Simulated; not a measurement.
Two isomers of CH10BNSi2: A = `C[SiH]([SiH3])BN`, B = `BN([SiH3])[SiH2]C`.

Program: an electronic-structure code. Geometries: PBE0-D4/def2-TZVP. ΔE: electronic, gas phase. CBS: MP2 limit from def2 TZ/QZ plus the TZ coupled-cluster correction, frozen cores. DFT in def2-TZVPP. B3LYP here is the variant with VWN-RPA as its local correlation; programs differ in this. One conformer a species, not always the lowest.

A:

Z-matrix (Å, degrees):
```
C
Si 1 1.886
H 1 1.092 2 110.7
H 1 1.092 2 111.3 3 120.4
H 1 1.093 2 110.3 3 -119.5
Si 2 2.345 1 109.4 3 -177.3
B 2 2.015 1 113.1 3 62.2
H 2 1.499 1 109.2 3 -61.7
H 6 1.491 2 111.8 1 55.6
H 6 1.490 2 111.0 1 176.1
H 6 1.491 2 110.8 1 -64.3
N 7 1.387 2 121.5 1 -137.9
H 7 1.201 2 121.2 1 44.0
H 12 1.007 7 123.2 2 -177.7
H 12 1.007 7 123.5 2 2.1
```

B:

Z-matrix (Å, degrees):
```
Si
N 1 1.749
H 1 1.487 2 109.5
H 1 1.486 2 110.4 3 118.7
H 1 1.482 2 108.9 3 -120.4
Si 2 1.761 1 119.8 3 -53.0
B 2 1.407 1 122.2 3 126.5
C 6 1.860 2 111.3 1 109.1
H 6 1.490 2 106.2 1 -11.0
H 6 1.485 2 109.1 1 -128.2
H 7 1.203 2 119.2 1 179.6
H 7 1.199 2 120.6 1 -0.5
H 8 1.093 6 110.8 2 -59.2
H 8 1.092 6 110.5 2 60.9
H 8 1.093 6 110.6 2 -179.3
```

(1) Which isomer does CCSD(T)/CBS put lower? Give the gap. (Estimate.)

(2) Give E(B) − E(A) in kcal/mol with r2SCAN-D4, ωB97M-V, HF/def2-TZVPP, B3LYP, B2PLYP, PBE-D4, B3LYP-D4. (An estimate is asked.)

Largest T1 diagnostic: 0.013.

Results:

(1) The program gave: B, by 24.4 kcal/mol.

(2) The program gave: r2SCAN-D4 -20.5, ωB97M-V -25.0, HF/def2-TZVPP -30.6, B3LYP -21.5, B2PLYP -24.3, PBE-D4 -14.6, B3LYP-D4 -23.0. None reverses the order clearly.

The D4 term adds −1.5 kcal/mol with B3LYP and −0.8 kcal/mol with PBE0; it sums over pairs of atoms, weighted by their polarisabilities, and B3LYP, whose exchange is more repulsive, gets the larger term. From PBE to PBE0 (25 % exact exchange), in def2-TZVPP and without D4, E(B) − E(A) moves by −3.2 kcal/mol.

Wall times of runs on species here (15 atoms): PBE-D4/def2-TZVPP single point (2 runs), 3.2 to 3.4 s each on 2 to 4 threads, plus one NVIDIA H100 GPU for one of the runs; CCSD(T)/def2-TZVPP single point (2 runs), 5.5 s to 16 min each on 2 to 4 threads, plus one NVIDIA H100 GPU for one of the runs. They ran on AMD EPYC 7R13 or Arm Neoverse V2. The hosts and some GPUs were shared, and the program was a development build.
